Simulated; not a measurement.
Reactions of `CBO[SiH](O)F`.

Isolated molecules relaxed with PBE0-D4/def2-TZVP; ΔE leaves out vibrations. CBS: MP2 limit from def2 TZ/QZ plus the TZ coupled-cluster correction, frozen cores. This one scheme is used for every species. Functionals use def2-TZVPP. Elements past krypton have def2 core potentials. For I, Se, Te, Zr outer-core shells are correlated without core-valence functions, which leaves a few kJ/mol of doubt a bond. Scalar relativity is left out up to krypton. One conformer a species, not always the lowest.

| reaction | CCSD/CBS(def2) (kcal/mol) | PBE0-D4 (kcal/mol) | CCSD(T)/CBS(def2) (kcal/mol) |
| --- | --- | --- | --- |
| `CBO[SiH](O)F` + `C[O][Zr]([OH])([NH]C(C)C)[O]C` → `BO[SiH](O)F` + `C[O][Zr]([OH])([NH]C(C)(C)C)[O]C` | 10.7 | 12.3 | 10.1 |
| `CBO[SiH](O)F` + `C[SeH]` → `C[Se][SiH](O)F` + `CBO` | 12.1 | 8.6 | 11.1 |
| `CBO[SiH](O)F` + PH₃ → `CBP` + `O[SiH](O)F` | 26.9 | 24.6 | 26.3 |
| `CBO[SiH](O)F` + `B[SiH2]N` → `CB[SiH2]N` + `BO[SiH](O)F` | 2.1 | 1.7 | 1.9 |
| `CBO[SiH](O)F` + `CI` → `O[SiH](F)I` + `CBOC` | 18.4 | 14.2 | 18.0 |
| `CBO[SiH](O)F` + `CC[SiH2]C` → `CBC[SiH2]C` + `CO[SiH](O)F` | 39.0 | 37.4 | 38.8 |
| `CBO[SiH](O)F` + HCl → `CBCl` + `O[SiH](O)F` | 9.1 | 7.7 | 8.8 |
| `CBO[SiH](O)F` + `O[SiH](F)[TeH]` → `C[Te][SiH](O)F` + `BO[SiH](O)F` | 13.1 | 14.7 | 12.6 |
| `CBO[SiH](O)F` + `O[SiH2]F` → `O[SiH](F)O[SiH2]F` + `CBO` | -5.6 | -5.6 | -5.5 |
| `CBO[SiH](O)F` + `C=C[Si](N)(O)[SiH3]` → `CBO[SiH](N)F` + `C=C[Si](O)(O)[SiH3]` | 0.3 | 0.1 | 0.3 |

Largest T1 diagnostic: 0.015, for `C[O][Zr]([OH])([NH]C(C)C)[O]C`.

Wall-clock times of runs on species here (2 to 28 atoms): PBE0-D4/def2-TZVPP single point (27 runs), 0.2 to 12 s each on 2 to 10 threads, plus one NVIDIA H100 GPU for 5 of the runs; CCSD(T)/def2-TZVPP single point (27 runs), 0.25 s to 11 min each on 2 to 10 threads, plus one NVIDIA H100 GPU for 6 of the runs. They ran on various AMD EPYC, Arm Neoverse and Intel Xeon processors (where recorded). Some hosts and some GPUs were shared with other jobs. The program was a development build.
